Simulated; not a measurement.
Values are calculated unless marked as measured or tabulated.
Coulomb parameter of the 5f shell of the uranium ion U+ in the model configuration [Rn] 5f2 7s2 7p1, as a second difference U = [E(n + 0.5) + E(n - 0.5) - 2 E(n)] / (0.5)^2 with all orbitals relaxed. "Bare": the charge of the atom changes with n. "Screened": the 7p shell takes up the change at fixed total charge, which measures U(5f,5f) + U(7p,7p) - 2 U(5f,7p). Code: a radial shooting solver on a logarithmic mesh with Libxc functionals. Model: scalar-relativistic Kohn-Sham, PBE, spin-unpolarised, spherical densities, point nucleus.

case                  configuration  E - E(n) (eV)
start              [Rn] 5f2 7s2 7p1          0.000
bare +0.5        [Rn] 5f2.5 7s2 7p1         -6.958
bare -0.5        [Rn] 5f1.5 7s2 7p1          9.989
screened +0.5  [Rn] 5f2.5 7s2 7p0.5         -4.274
screened -0.5  [Rn] 5f1.5 7s2 7p1.5          5.562

U(bare) = 12.122 eV, U(screened by 7p) = 5.154 eV, against the Slater integral F0(5f,5f) = 18.223 eV with frozen orbitals.

Time and hardware: 5 timed runs behind this took 0.2 to 0.21 s of wall time each (median 0.2 s), on one thread (processor not recorded).
